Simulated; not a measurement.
Results of a calculation; reference values are marked as such.
All-electron atom: Mc in [Rn] 5f14 6d10 7s2 7p3 (a chosen configuration; the ground configuration is not known).

Level of theory: scalar-relativistic Kohn-Sham, RPBE, spin-polarised, spherical densities, point nucleus; open shells are filled with parallel spins first (spin-orbit coupling, left out, can overturn this in heavy ions) (a radial shooting solver on a logarithmic mesh with Libxc functionals).

Energy parts (eV):
| part | energy |
|---|---|
| total | -1378514.10 |
| kinetic | 1925217.50 |
| electron-nucleus | -3767538.17 |
| Hartree | 483503.16 |
| exchange-correlation | -19696.59 |

Orbitals (lengths in bohr, moments of r in powers of bohr):
| orbital | occ. | eigenvalue (eV) | <r> | <r^2> |
|---|---|---|---|---|
| 1s up | 1 | -209207.6 | 0.009175 | 0.0001246 |
| 1s down | 1 | -209207.6 | 0.009175 | 0.0001246 |
| 2s up | 1 | -43226.35 | 0.03870 | 0.001810 |
| 2s down | 1 | -43226.34 | 0.03870 | 0.001810 |
| 2p up | 3 | -31405.43 | 0.04013 | 0.001989 |
| 2p down | 3 | -31405.42 | 0.04013 | 0.001989 |
| 3s up | 1 | -11654.99 | 0.1017 | 0.01192 |
| 3s down | 1 | -11654.97 | 0.1017 | 0.01192 |
| 3p up | 3 | -8523.341 | 0.1132 | 0.01491 |
| 3p down | 3 | -8523.329 | 0.1132 | 0.01491 |
| 3d up | 5 | -6808.030 | 0.1048 | 0.01282 |
| 3d down | 5 | -6808.021 | 0.1048 | 0.01282 |
| 4s up | 1 | -3379.639 | 0.2171 | 0.05328 |
| 4s down | 1 | -3379.624 | 0.2171 | 0.05328 |
| 4p up | 3 | -2371.751 | 0.2479 | 0.06978 |
| 4p down | 3 | -2371.735 | 0.2479 | 0.06978 |
| 4d up | 5 | -1719.991 | 0.2563 | 0.07541 |
| 4d down | 5 | -1719.975 | 0.2563 | 0.07541 |
| 4f up | 7 | -1128.850 | 0.2425 | 0.06768 |
| 4f down | 7 | -1128.834 | 0.2425 | 0.06768 |
| 5s up | 1 | -905.3840 | 0.4267 | 0.2036 |
| 5s down | 1 | -905.3543 | 0.4267 | 0.2036 |
| 5p up | 3 | -569.0407 | 0.5006 | 0.2810 |
| 5p down | 3 | -569.0147 | 0.5006 | 0.2810 |
| 5d up | 5 | -329.1630 | 0.5624 | 0.3578 |
| 5d down | 5 | -329.1288 | 0.5624 | 0.3578 |
| 5f up | 7 | -111.4152 | 0.6560 | 0.4977 |
| 5f down | 7 | -111.3673 | 0.6560 | 0.4977 |
| 6s up | 1 | -179.0571 | 0.8558 | 0.8150 |
| 6s down | 1 | -178.9780 | 0.8559 | 0.8152 |
| 6p up | 3 | -85.4260 | 1.078 | 1.299 |
| 6p down | 3 | -85.3771 | 1.077 | 1.296 |
| 6d up | 5 | -21.5099 | 1.480 | 2.508 |
| 6d down | 5 | -21.1808 | 1.461 | 2.436 |
| 7s up | 1 | -19.1161 | 2.053 | 4.735 |
| 7s down | 1 | -17.9942 | 2.019 | 4.584 |
| 7p up | 3 | -4.7300 | 3.243 | 12.08 |
| 7p down | 0 | -3.0412 | 3.292 | 12.51 |

The highest occupied level is 7p up at -4.730 eV. The density falls to 0.001 e/bohr^3 at r = 4.88 bohr.

The run behind this took 0.44 s (wall time) on one thread (processor not recorded).
